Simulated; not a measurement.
Cl₂HOY, SMILES `[OH][Y]([Cl])[Cl]`. Charge 0, multiplicity 1. Y takes the def2 core potential.

Cartesian coordinates in Å:
```
O 0.658 -1.238 0.455
Y -0.228 0.425 -0.156
Cl -0.606 2.238 1.467
Cl -0.910 0.612 -2.515
H 1.086 -2.037 0.749
```

Problem. List the harmonic frequencies (cm⁻¹, unscaled) at PBE0-D4/def2-TZVP. (Estimate.)

Solution. The calculation gave: 42, 80, 118, 284, 333, 375, 441, 663, 3989.

Problem. Is this a minimum?

Solution. Yes, all 9 modes are real.

Problem. Give the ideal-gas thermochemistry at 298.15 K and 1 bar (rigid rotor, harmonic oscillator; point group C2v, symmetry number 2).

Solution. Zero-point energy 37.8 kJ/mol; H(298) − E = 57.9 kJ/mol; entropy 358.9 J/(mol·K), of which translation 173.4, rotation 113.6, vibration 71.9; G(298) − E = -49.1 kJ/mol. Modes under 100 cm⁻¹ are hindered rotations or soft bends, so the harmonic entropy is rough.

Problem. And at 400, 500, 600, 800 and 1000 K?

Solution. 
| T (K) | H − E (kJ/mol) | S (J/mol/K) | G − E (kJ/mol) |
| --- | --- | --- | --- |
| 400 | 67.1 | 385.4 | -87.0 |
| 500 | 76.5 | 406.3 | -126.7 |
| 600 | 86.0 | 423.7 | -168.2 |
| 800 | 105.5 | 451.6 | -255.8 |
| 1000 | 125.2 | 473.6 | -348.4 |

Problem. Rotational constants (cm⁻¹)?

Solution. 0.1067, 0.05115, 0.03458.

Wall-clock times of runs on this molecule (5 atoms): PBE0-D4/def2-TZVP relaxation, 25 s; PBE0-D4/def2-TZVP vibrational analysis, 47 s. They ran on 4 threads (processor not recorded). The program was a development build.
